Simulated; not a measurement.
Reactions of C₃H₇Cl, SMILES `CC(C)Cl`.

Isolated molecules relaxed with PBE0-D4/def2-TZVP; ΔE leaves out vibrations. CCSD(T)/CBS is the MP2 limit (def2-TZVPP, def2-QZVPP) plus CCSD(T) − MP2 in def2-TZVPP, frozen cores. This one scheme is used for every species. Functionals use def2-TZVPP. For Br, Ga, Ge, Mg outer-core shells are correlated without core-valence functions, which leaves a few kJ/mol of doubt a bond. Scalar relativity is left out up to krypton. Each species was taken in one conformer, which may not be the lowest.

```json
{"reaction": "`CC(C)Cl` + `[NH2][Mg][SH]` → `C[S][Mg][NH2]` + `CCCl`", "CCSD/CBS(def2) (kJ/mol)": "46", "r2SCAN-D4 (kJ/mol)": "46", "HF/CBS(def2) (kJ/mol)": "42", "B2PLYP (kJ/mol)": "42"}
{"reaction": "`CC(C)Cl` + `N[Si](Cl)(Cl)Cl` → `CC(C)N[Si](Cl)(Cl)Cl` + HCl", "CCSD/CBS(def2) (kJ/mol)": "9", "r2SCAN-D4 (kJ/mol)": "12", "HF/CBS(def2) (kJ/mol)": "18", "B2PLYP (kJ/mol)": "15"}
{"reaction": "`CC(C)Cl` + `[OH][GeH2][SH]` → `C[O][GeH2][SH]` + `CCCl`", "CCSD/CBS(def2) (kJ/mol)": "66", "r2SCAN-D4 (kJ/mol)": "64", "HF/CBS(def2) (kJ/mol)": "54", "B2PLYP (kJ/mol)": "61"}
{"reaction": "`CC(C)Cl` + `[OH][Ga]([Br])[O][SiH3]` → `CC(C)[O][Ga]([Br])[O][SiH3]` + HCl", "CCSD/CBS(def2) (kJ/mol)": "22", "r2SCAN-D4 (kJ/mol)": "21", "HF/CBS(def2) (kJ/mol)": "25", "B2PLYP (kJ/mol)": "24"}
{"reaction": "`CC(C)Cl` + `BN[SiH2]F` → `BN(C)[SiH2]F` + `CCCl`", "CCSD/CBS(def2) (kJ/mol)": "48", "r2SCAN-D4 (kJ/mol)": "47", "HF/CBS(def2) (kJ/mol)": "47", "B2PLYP (kJ/mol)": "45"}
{"reaction": "`CC(C)Cl` + `N=CO` → `C/N=C/O` + `CCCl`", "CCSD/CBS(def2) (kJ/mol)": "37", "r2SCAN-D4 (kJ/mol)": "35", "HF/CBS(def2) (kJ/mol)": "29", "B2PLYP (kJ/mol)": "32"}
```

**Question.** Give the CCSD(T)/CBS values in the same order. (Best estimate.)

**Answer.** The program gave: 46, 9, 67, 22, 47, 38 kJ/mol.

Largest T1 diagnostic: 0.014, for `N=CO`.

Wall-clock times of runs on species here (2 to 18 atoms): PBE0-D4/def2-TZVPP single point (15 runs), 0.2 to 8.5 s each on 2 to 4 threads, plus one NVIDIA H100 GPU for 2 of the runs; CCSD(T)/def2-QZVPP single point (2 runs), 0.95 s to 9.2 min each on 2 threads. They ran on various AMD EPYC, Arm Neoverse and Intel Xeon processors (where recorded). Some hosts and some GPUs were shared, so the times are rough. The program was a development build.
